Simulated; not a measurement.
Reactions of `FB[Si](Cl)(Cl)Cl`.

Isolated molecules relaxed with PBE0-D4/def2-TZVP; ΔE leaves out vibrations. CBS: MP2 limit from def2 TZ/QZ plus the TZ coupled-cluster correction, frozen cores. This one scheme is used for every species. Elements past krypton have def2 core potentials. For Ge, Te outer-core shells are correlated without core-valence functions, which leaves a few kJ/mol of doubt a bond. Scalar relativity is left out up to krypton. Each species was taken in one conformer, which may not be the lowest.

| reaction | HF/CBS(def2) (kJ/mol) |
| --- | --- |
| `FB[Si](Cl)(Cl)Cl` + `N=CO` → `O/C=N/BF` + `Cl[SiH](Cl)Cl` | -127 |
| `FB[Si](Cl)(Cl)Cl` + CH₃NH₂ → `CN[Si](Cl)(Cl)Cl` + `BF` | -106 |
| `FB[Si](Cl)(Cl)Cl` + `O[SiH2]S` → `O[SiH2]SBF` + `Cl[SiH](Cl)Cl` | -103 |
| `FB[Si](Cl)(Cl)Cl` + H₂Te → `Cl[Si](Cl)(Cl)[TeH]` + `BF` | -70 |
| `FB[Si](Cl)(Cl)Cl` + `[SiH3]N[SiH3]` → `FBN([SiH3])[SiH3]` + `Cl[SiH](Cl)Cl` | -156 |
| `FB[Si](Cl)(Cl)Cl` + `[NH2][GeH2][OH]` → `[NH2][GeH2][O]BF` + `Cl[SiH](Cl)Cl` | -211 |
| `FB[Si](Cl)(Cl)Cl` + `O=CC(O)F` → `O=CC(F)BF` + `O[Si](Cl)(Cl)Cl` | -182 |
| `FB[Si](Cl)(Cl)Cl` + HCl → `Cl[Si](Cl)(Cl)Cl` + `BF` | -121 |
| `FB[Si](Cl)(Cl)Cl` + `N=CCN` → `N=CC(N)BF` + `Cl[SiH](Cl)Cl` | -24 |
| `FB[Si](Cl)(Cl)Cl` + BH₃ → `B[Si](Cl)(Cl)Cl` + `BF` | -14 |

Q: Give the CCSD(T)/CBS values in the same order. (Best estimate.)

A: The calculation gave: -115, -100, -102, -82, -153, -192, -171, -113, -23, -14 kJ/mol.

Largest T1 diagnostic: 0.015, for `O/C=N/BF`.

Wall times of runs on species here (2 to 12 atoms): PBE0-D4/def2-TZVP relaxation (24 runs), 0.65 to 66 s each; PBE0-D4/def2-TZVP vibrational analysis (21 runs), 1.5 s to 2.8 min each. They ran on 2 to 8 threads of various AMD EPYC, Arm Neoverse and Intel Xeon processors (where recorded). Some hosts were shared, and the program was a development build.
